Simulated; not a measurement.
Cs IV, configuration [Kr] 4d10 5s2 5p(up 2.75, down 1.25) (fractional occupations, a model configuration). All-electron calculation, scalar-relativistic Kohn-Sham, PBEsol, spin-polarised, spherical densities, point nucleus. Program: a radial shooting solver on a logarithmic mesh with Libxc functionals.

Unscreened Slater integrals over Kohn-Sham orbitals (eV). They are taken over the spin-up orbitals.

\begin{tabular}{lr}
integral & value \\ \hline
F0(5p,5p) & 12.813 \\
F2(5p,5p) & 6.9806 \\
F0(5p,5s) & 13.609 \\
G1(5p,5s) & 9.1702 \\
F0(5p,4d) & 15.893 \\
F2(5p,4d) & 4.6408 \\
G1(5p,4d) & 1.4018 \\
G3(5p,4d) & 1.3401 \\
F0(5s,5s) & 14.635 \\
F0(5s,4d) & 17.800 \\
G2(5s,4d) & 2.1246 \\
F0(4d,4d) & 29.382 \\
F2(4d,4d) & 14.925 \\
F4(4d,4d) & 9.9439 \\
\end{tabular}

Derived for the open shells (J is the average intra-shell exchange parameter used in DFT+U). 5p: J = F2/5 = 1.396 eV.

Timing: the calculation behind this took 0.22 s (wall time) on one thread of Arm Neoverse V2. The host was shared, so the time is rough.
